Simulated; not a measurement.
# Molecular dynamics of BrH$_{3}$SSi$_{2}$

input.yaml

```yaml
crystal:
  periodic: [false, false, false]
  atoms:
    - { symbol: Br, position_ang: [-2.590594, 0.619758, -0.12689] }
    - { symbol: Si, position_ang: [-0.451158, 0.387265, -0.730693] }
    - { symbol: Si, position_ang: [1.158969, 0.423413, 0.972538] }
    - { symbol: S, position_ang: [0.299129, -1.601582, -0.53669] }
    - { symbol: H, position_ang: [-0.289031, 1.002255, -2.068894] }
    - { symbol: H, position_ang: [0.273377, 0.090777, 2.157004] }
    - { symbol: H, position_ang: [1.660606, -0.989786, 0.287824] }
basis:
  gaussian: { orbitals: def2-SVP }
hamiltonian:
  xc: b3lyp
  dispersion: d4
md:
  timestep: 0.5
  n_steps: 200
  ensemble: nve
  temperature: 100.0
  initial_velocities: maxwell_boltzmann
  seed: 11869
```

Command:

```bash
$ dft run input.yaml --threads 2 --pin off --max-ram 3072MiB --backend cpu --events-out ev --progress --plain --runs-dir out
```

It starts at the highest image of a converged band, a first-order saddle point between two minima.

Output, in part (step lines, the closing report, with atoms numbered from 0):

```
md step     0: t =     0.00 fs  T =   100.0 K  F+E_penalty+E_count = -96671.46878268 eV  E_kin = 0.064630 eV  conserved = -96671.40415268 eV  (26 SCF iters)
md step     1: t =     0.50 fs  T =    99.2 K  F+E_penalty+E_count = -96671.46825241 eV  E_kin = 0.064106 eV  conserved = -96671.40414653 eV  (26 SCF iters)
md step     2: t =     1.00 fs  T =    96.8 K  F+E_penalty+E_count = -96671.46667700 eV  E_kin = 0.062547 eV  conserved = -96671.40412975 eV  (25 SCF iters)
md step     3: t =     1.50 fs  T =    93.2 K  F+E_penalty+E_count = -96671.46432092 eV  E_kin = 0.060216 eV  conserved = -96671.40410482 eV  (25 SCF iters)
md step     4: t =     2.00 fs  T =    89.0 K  F+E_penalty+E_count = -96671.46157774 eV  E_kin = 0.057502 eV  conserved = -96671.40407604 eV  (25 SCF iters)
md step     5: t =     2.50 fs  T =    84.9 K  F+E_penalty+E_count = -96671.45890736 eV  E_kin = 0.054860 eV  conserved = -96671.40404702 eV  (25 SCF iters)
md step     6: t =     3.00 fs  T =    81.6 K  F+E_penalty+E_count = -96671.45676774 eV  E_kin = 0.052745 eV  conserved = -96671.40402301 eV  (25 SCF iters)
md step     7: t =     3.50 fs  T =    79.7 K  F+E_penalty+E_count = -96671.45554254 eV  E_kin = 0.051535 eV  conserved = -96671.40400738 eV  (25 SCF iters)
[... lines left out ...]
Total energy: -96671.71303312 eV, -3552.6199275268 hartree
Atom 0 at    -2.584118     0.576252    -0.183985 Å, force    -0.977744     0.145599     0.238675 eV/Å
Atom 1 at    -0.425843     0.407003    -0.521247 Å, force     0.273837     1.272173    -0.625483 eV/Å
Atom 2 at     1.314234     0.606830     1.031844 Å, force    -0.050432    -0.688712     0.152555 eV/Å
Atom 3 at     0.144207    -1.629904    -0.561088 Å, force     1.185307    -1.423998    -1.112768 eV/Å
Atom 4 at    -0.199846     0.948708    -1.917415 Å, force     0.033302    -0.095062     0.408232 eV/Å
Atom 5 at     0.586787    -0.395043     1.989214 Å, force     0.024044     0.539098    -0.250481 eV/Å
Atom 6 at     0.640707    -1.761238    -1.881981 Å, force    -0.488315     0.250903     1.189271 eV/Å
Dipole moment:     0.174517     0.011648    -0.219539 e Å
```

The steps, from the saved trajectory:

```json
{"time (fs)": "0", "T (K)": "100", "potential energy less start (eV)": "0.000", "conserved less start (meV/atom)": "0.00"}
{"time (fs)": "3", "T (K)": "82", "potential energy less start (eV)": "0.012", "conserved less start (meV/atom)": "0.02"}
{"time (fs)": "6", "T (K)": "96", "potential energy less start (eV)": "0.002", "conserved less start (meV/atom)": "0.01"}
{"time (fs)": "9", "T (K)": "120", "potential energy less start (eV)": "-0.013", "conserved less start (meV/atom)": "0.00"}
{"time (fs)": "12", "T (K)": "105", "potential energy less start (eV)": "-0.003", "conserved less start (meV/atom)": "0.01"}
{"time (fs)": "15", "T (K)": "145", "potential energy less start (eV)": "-0.029", "conserved less start (meV/atom)": "0.01"}
{"time (fs)": "18", "T (K)": "218", "potential energy less start (eV)": "-0.077", "conserved less start (meV/atom)": "-0.01"}
{"time (fs)": "21", "T (K)": "226", "potential energy less start (eV)": "-0.081", "conserved less start (meV/atom)": "0.01"}
{"time (fs)": "24", "T (K)": "283", "potential energy less start (eV)": "-0.118", "conserved less start (meV/atom)": "0.00"}
{"time (fs)": "27", "T (K)": "329", "potential energy less start (eV)": "-0.148", "conserved less start (meV/atom)": "-0.02"}
{"time (fs)": "30", "T (K)": "323", "potential energy less start (eV)": "-0.144", "conserved less start (meV/atom)": "0.03"}
{"time (fs)": "33", "T (K)": "401", "potential energy less start (eV)": "-0.195", "conserved less start (meV/atom)": "-0.03"}
{"time (fs)": "36", "T (K)": "395", "potential energy less start (eV)": "-0.191", "conserved less start (meV/atom)": "0.03"}
{"time (fs)": "39", "T (K)": "553", "potential energy less start (eV)": "-0.293", "conserved less start (meV/atom)": "-0.02"}
{"time (fs)": "42", "T (K)": "662", "potential energy less start (eV)": "-0.363", "conserved less start (meV/atom)": "0.02"}
{"time (fs)": "45", "T (K)": "778", "potential energy less start (eV)": "-0.439", "conserved less start (meV/atom)": "-0.06"}
{"time (fs)": "48", "T (K)": "714", "potential energy less start (eV)": "-0.397", "conserved less start (meV/atom)": "0.00"}
{"time (fs)": "51", "T (K)": "719", "potential energy less start (eV)": "-0.400", "conserved less start (meV/atom)": "-0.02"}
{"time (fs)": "54", "T (K)": "706", "potential energy less start (eV)": "-0.392", "conserved less start (meV/atom)": "-0.02"}
{"time (fs)": "57", "T (K)": "611", "potential energy less start (eV)": "-0.330", "conserved less start (meV/atom)": "0.00"}
{"time (fs)": "60", "T (K)": "496", "potential energy less start (eV)": "-0.256", "conserved less start (meV/atom)": "0.00"}
{"time (fs)": "63", "T (K)": "431", "potential energy less start (eV)": "-0.214", "conserved less start (meV/atom)": "0.02"}
{"time (fs)": "66", "T (K)": "475", "potential energy less start (eV)": "-0.243", "conserved less start (meV/atom)": "-0.05"}
{"time (fs)": "69", "T (K)": "415", "potential energy less start (eV)": "-0.204", "conserved less start (meV/atom)": "0.03"}
{"time (fs)": "72", "T (K)": "480", "potential energy less start (eV)": "-0.246", "conserved less start (meV/atom)": "-0.03"}
{"time (fs)": "75", "T (K)": "470", "potential energy less start (eV)": "-0.239", "conserved less start (meV/atom)": "0.02"}
{"time (fs)": "78", "T (K)": "510", "potential energy less start (eV)": "-0.266", "conserved less start (meV/atom)": "-0.05"}
{"time (fs)": "81", "T (K)": "431", "potential energy less start (eV)": "-0.214", "conserved less start (meV/atom)": "0.03"}
{"time (fs)": "84", "T (K)": "414", "potential energy less start (eV)": "-0.203", "conserved less start (meV/atom)": "-0.05"}
{"time (fs)": "87", "T (K)": "288", "potential energy less start (eV)": "-0.121", "conserved less start (meV/atom)": "0.04"}
{"time (fs)": "90", "T (K)": "333", "potential energy less start (eV)": "-0.151", "conserved less start (meV/atom)": "-0.04"}
{"time (fs)": "93", "T (K)": "310", "potential energy less start (eV)": "-0.136", "conserved less start (meV/atom)": "0.04"}
{"time (fs)": "96", "T (K)": "438", "potential energy less start (eV)": "-0.219", "conserved less start (meV/atom)": "-0.05"}
{"time (fs)": "99", "T (K)": "475", "potential energy less start (eV)": "-0.242", "conserved less start (meV/atom)": "0.01"}
```

The run went to its last step. The conserved energy stayed within 0.063 meV per atom of its start (net change 0.026 meV per atom), so the integration is sound. The kinetic energy rose, since the run started high on the potential surface and went downhill. A run of 0.1 ps of so small a system gives no equilibrium averages. The orbitals stay closed-shell, which can raise the energy where a bond breaks towards radicals; this wasn't checked here.

Between its relaxed ends the band would form S4–H7 and break Si3–H7. These pairs go: S4–H7 1.71 → 1.42 Å, Si3–H7 1.65 → 3.81 Å. In the last frame they stand as after the step (other bonds may differ from the relaxed reactants and products). Also parted: Si3–S4 2.67 → 2.98 Å. It ends as one piece, BrH3SSi2. Pairs count as bonded within 1.25 times the sum of covalent radii (0.12 Å more for H–H).

Last frame:

```xyz
7
Properties=species:S:1:pos:R:3
Br -2.584 0.576 -0.184
Si -0.426 0.407 -0.521
Si 1.314 0.607 1.032
S 0.144 -1.630 -0.561
H -0.200 0.949 -1.917
H 0.587 -0.395 1.989
H 0.641 -1.761 -1.882
```

Run time: 5.6 min on 2 threads of Intel(R) Xeon(R) 6975P-C (Granite Rapids), on a shared host, peak memory 0.25 GiB.
